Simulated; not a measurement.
Results of a calculation; reference values are marked as such.
Question: Species: Og I. Configuration: [Rn] 5f14 6d10 7s2 7p6 (a chosen configuration; the ground configuration is not known). Code: a radial shooting solver on a logarithmic mesh with Libxc functionals. Model: scalar-relativistic Kohn-Sham, PBEsol, spin-polarised, spherical densities, finite nucleus; Fermi nuclear charge, rms radius 6.14 fm (estimated from 0.836 A^(1/3) + 0.57 fm). Some entries of the table are withheld. Estimate them.

| orbital | occ. | eigenvalue (eV) | <r> (bohr) |
|---|---|---|---|
| 1s | 2 | -222621.8 | 0.008804 |
| 2s | 2 | (1) | 0.03708 |
| 2p | 6 | -33534.14 | 0.03876 |
| 3s | 2 | -12668.78 | 0.09763 |
| 3p | 6 | -9207.026 | 0.1092 |
| 3d | 10 | -7340.418 | 0.1015 |
| 4s | 2 | -3731.557 | 0.2082 |
| 4p | 6 | -2614.415 | 0.2386 |
| 4d | 10 | -1906.458 | 0.2469 |
| 4f | 14 | -1279.452 | 0.2330 |
| 5s | 2 | -1032.795 | 0.4068 |
| 5p | 6 | -655.1921 | 0.4780 |
| 5d | 10 | -391.5901 | 0.5353 |
| 6s | 2 | -221.8536 | 0.8024 |
| 5f | 14 | -154.8509 | 0.6111 |
| 6p | 6 | -112.0185 | 0.9998 |
| 6d | 10 | -36.1048 | 1.299 |
| 7s | 2 | -27.8185 | 1.791 |
| 7p | 6 | (2) | 2.691 |

Answer: 
(1) 2s eigenvalue (eV): -46611.58
(2) 7p eigenvalue (eV): -7.1508

Cost: the run behind this took 0.4 s of wall time on one thread (processor not recorded).
